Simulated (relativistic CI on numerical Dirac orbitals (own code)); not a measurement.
Radial Dirac CI calculation of Bh XXVI.

Command:

```sh
python run_levels.py task.json out
```

Input:

```
atom Bh  Z=107  charge=25  electrons=82
nucleus A=270  rms_radius_fm=5.9733
hamiltonian dirac-coulomb  breit=on  qed=on  c_scale=1
orbitals kli  potential=per-configuration
slater_scale 1
correlation none
mixing on
grid step=0.0125 r_max=10
scf mixing=0.4 start=green max_iterations=20 tolerance=1e-05 node_fill=0.05
configurations
  [Xe] 4f14 5d10 5f2 6s2
end
```

Output:

```
SCF 1: [Xe] 4f14 5d10 5f2 6s2
 iter      energy (Ha)   residual   last orbital (Ha)
    1    -41020.413576   8.53e+00    -38.66211
    2    -41428.920854   4.02e+00    -29.77910
    3    -41535.133261   4.47e-01    -23.28893
    4    -41536.847013   1.87e-01    -23.48335
    5    -41536.956198   1.17e-01    -23.04246
    6    -41537.068810   4.86e-03    -23.18892
    7    -41537.069108   7.65e-04    -23.18298
    8    -41537.068963   6.16e-05    -23.18477
    9    -41537.068959   2.48e-05    -23.18480
   10    -41537.068962   1.22e-06    -23.18482
orbital energies (Ha): 5s -45.1911  5p1/2 -41.6653  5p3/2 -35.5805  5d3/2 -30.2951  5d5/2 -29.3277  6s -23.1848  5f5/2 -22.9121  5f7/2 -22.6719
configuration averages (Ha): Dirac-Coulomb, Breit, QED
  5f2                         -41537.068962   66.400253   47.872659
levels: no., configuration, term, J, E (cm-1), weight
   1 5f2                    3H   4                0.0  0.82
   2 5f2                    3F   2            15652.3  0.75
   3 5f2                    3H   5            44765.4  1.00
   4 5f2                    1G   4            53426.2  0.45
   5 5f2                    3F   3            54044.3  1.00
   6 5f2                    3P   0            58217.3  0.81
   7 5f2                    3H   6            71556.0  0.59
   8 5f2                    3P   2            76748.1  0.47
   9 5f2                    3P   1            87658.5  1.00
  10 5f2                    3F   4           101979.3  0.58
  11 5f2                    1I   6           105271.1  0.59
  12 5f2                    3P   2           127491.9  0.51
  13 5f2                    1S   0           175702.5  0.81
lowest total energy -41423.104705 Ha
end: converged
```

Against the reference input this run has: SCF tolerance 1e-05, iteration limit 20. The reference run ends at -41423.104706 Ha with Breit and QED terms. The change (SCF tolerance 1e-05, iteration limit 20) leaves the energy and the levels as they were.

Run time about 0.19 s of CPU on one thread of Neoverse-N1 (shared host).
